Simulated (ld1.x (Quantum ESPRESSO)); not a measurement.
**Configuration tests for americium (TM semilocal)**

* Element: americium
* Generator: ld1.x (Quantum ESPRESSO) 7.5
* Type: norm-conserving Troullier–Martins (semilocal form)
* Functional: PBE
* Relativity: scalar-relativistic
* Frozen core: [Rn]
* Valence charge: 9
* Reference configuration: 5f7 6d0 7s1.75 7p0.25
* Partial waves: 7p (bound): rc 3.40 bohr; 6d (bound, empty): rc 2.85 bohr; 5f (bound): rc 1.65 bohr; 7s (bound): rc 2.60 bohr
* Local potential: the s channel
* Core correction: a·sin(br)/r model core inside 1.70 bohr

Energies are relative to the spin-unpolarised reference configuration 5f7 6d0 7s1.75 7p0.25; without spin polarisation the order of configurations can differ from experiment.

```
valence configuration  charge  ΔE all-electron (eV)  error AE − PS (meV)
      5f7 6d0 7s2 7p0       0                -0.741                 +0.4
      5f7 6d0 7s1 7p0      +1                 5.651                 -7.5
      5f7 6d0 7s0 7p0      +2                17.527                  -66
    5f7 6d0 7s1.5 7p0    +0.5                 1.810                 -1.6
      5f7 6d1 7s0 7p0      +1                 8.031                  -21
      5f8 6d0 7s0 7p0      +1                 7.266                 -300
      5f7 6d0 7s0 7p2       0                 5.623                  -12
```

Timing: the run behind this needed 3.3 s of wall time on one thread (processor not recorded).
